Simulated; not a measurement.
Program: an electronic-structure code.

The input (input.yaml):

```yaml
crystal:
  periodic: [false, false, false]
  atoms:
    - { symbol: Si, position_ang: [-0.005676, 0.024273, 0.038] }
    - { symbol: C, position_ang: [-0.002801, 0.004648, 1.898517] }
    - { symbol: H, position_ang: [-1.024242, -0.087326, 2.276167] }
    - { symbol: H, position_ang: [0.585609, -0.841318, 2.264076] }
    - { symbol: H, position_ang: [0.432036, 0.92975, 2.285117] }
    - { symbol: F, position_ang: [1.544703, 0.128045, -0.59065] }
    - { symbol: Cl, position_ang: [-1.128309, 1.665031, -0.745241] }
    - { symbol: F, position_ang: [-0.654019, -1.382404, -0.602788] }
basis:
  gaussian: { orbitals: "6-31G" }
hamiltonian:
  xc: pbe0
  dispersion: d4
md:
  timestep: 10.0
  n_steps: 25
  ensemble: nvt_langevin
  temperature: 300.0
  initial_velocities: maxwell_boltzmann
  seed: 894064
  friction: 0.005
  masses: [{ species: H, mass: 2.014 }]
```

Command:

```bash
$ dft run input.yaml --threads 1 --pin off --max-ram 2048MiB --backend cpu --events-out ev --progress --plain --runs-dir out
```

Problem. What happens when this is run, and what is wrong with the input?

Solution. The time step is many times too long. The program accepted the input, but its numbers aren't properties of this system. The calculation hadn't finished when its time ran out.

```
md step     0: t =     0.00 fs  T =   262.5 K  F+E_penalty+E_count = -26906.83830821 eV  E_kin = 0.271446 eV  (23 SCF iters)
[... lines left out ...]
Error: SIGTERM received: run cancelled behind 429 evaluations of the mean field
```

The PBE0-D4/6-31G dynamics run behind this (8 atoms in its input) was stopped at its time limit after 90 s of wall time on one thread of Arm Neoverse V1, with a peak memory of 0.14 GiB. The host was shared with other jobs. The program was a development build.
